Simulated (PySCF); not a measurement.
Point-charge models of NiCpCl(PH3), `[PH3]->[Ni+]1234([Cl])<-[cH]5[cH]->1[cH]->2[cH-]->3[cH]->45` against its computed dipole.

Coordinates (PBE0-D3(BJ)/def2-SVP, Å) and charges (e) from the PBE0/pcSseg-1 (pcSseg-2 on Ni) density (PySCF):

```csv
atom,x,y,z,Mulliken,IAO,Hirshfeld,ESP-fitted
Ni1,0.289,-0.033,-0.472,-0.1155,+0.7237,+0.2291,-0.0086
C2,-0.755,-0.345,1.271,-0.1267,-0.2421,-0.0751,-0.0295
C3,-0.342,1.043,1.266,-0.0529,-0.2588,-0.0821,-0.1910
C4,1.051,1.061,1.201,-0.0512,-0.2427,-0.0734,-0.1730
C5,1.508,-0.312,1.186,-0.0805,-0.2130,-0.0600,-0.0364
C6,0.399,-1.171,1.343,-0.0256,-0.2743,-0.0888,-0.2672
H7,-1.789,-0.688,1.312,+0.0982,+0.1592,+0.0556,+0.1288
H8,-1.009,1.904,1.260,+0.0965,+0.1631,+0.0571,+0.1626
H9,1.690,1.938,1.108,+0.1058,+0.1706,+0.0633,+0.1765
H10,2.548,-0.619,1.085,+0.1129,+0.1747,+0.0643,+0.1622
H11,0.420,-2.258,1.384,+0.0991,+0.1667,+0.0591,+0.1787
Cl12,1.777,-0.013,-2.051,-0.3871,-0.5664,-0.3451,-0.3902
P13,-1.140,-0.117,-2.053,+0.0829,+0.2456,+0.1538,+0.1314
H14,-1.105,0.946,-2.989,+0.0948,+0.0096,+0.0197,+0.0658
H15,-2.548,-0.163,-1.837,+0.0542,-0.0262,+0.0029,+0.0246
H16,-1.028,-1.209,-2.947,+0.0952,+0.0101,+0.0199,+0.0656
```

**Question.** What dipole does each set of charges give (1 e·Å = 4.803 D), and what does the density give?

**Answer.** The full density gives (-4.33, -0.09, 0.94) D, 4.43 D in size; dipole vectors point from the negative to the positive end.

```tsv
scheme	μx	μy	μz	size (D)	share of the full size (%)	angle to the full dipole (°)
Mulliken	-4.77	-0.09	1.07	4.89	110	1
IAO	-5.24	-0.26	-1.05	5.35	121	24
Hirshfeld	-3.61	-0.10	0.24	3.62	82	8
ESP-fitted	-4.38	-0.10	0.98	4.49	101	0
```

**Question.** Which set comes closest?

**Answer.** Length of the difference vector: ESP-fitted 0.06 D, Mulliken 0.46 D, Hirshfeld 1.00 D, IAO 2.19 D. Closest: ESP-fitted. The schemes that divide the density aren't constrained to reproduce the dipole.

**Question.** What is left for the Hirshfeld atoms' own dipoles?

**Answer.** The shares of the density sum to the whole, so what Σ q r misses lies in dipoles about the nuclei. The atomic dipoles sum to (-4.33, -0.09, 0.94) − (-3.61, -0.10, 0.24) = (-0.72, 0.01, 0.70) D, 1.00 D in size.

**Question.** With the origin at the mean of the coordinates, (-0.002, -0.002, 0.004) Å, which are the largest single terms, by size, of the Hirshfeld dipole along the direction of the full one?

**Answer.** Cl12 +3.60, H10 -0.70, H7 +0.54, P13 +0.50, H9 -0.44 D; all 16 atoms together +3.58 D. The single terms depend on the origin, their sum doesn't.

**Question.** Give the size of the full dipole in other units.

**Answer.** 4.43 D = 1.744 au = 0.923 e·Å = 14.79 × 10⁻³⁰ C·m.

Geometry: PBE0-D3(BJ)/def2-SVP; no solvent, vibrations or thermal averaging.

Run time: the PBE0/pcSseg-1 Ni:pcSseg-2 NMR shielding run behind this (16 atoms in its input) took 14 min of wall time on one thread of Intel Xeon at 2.5 GHz, with a peak memory of 1.4 GiB. The host was shared with other jobs.
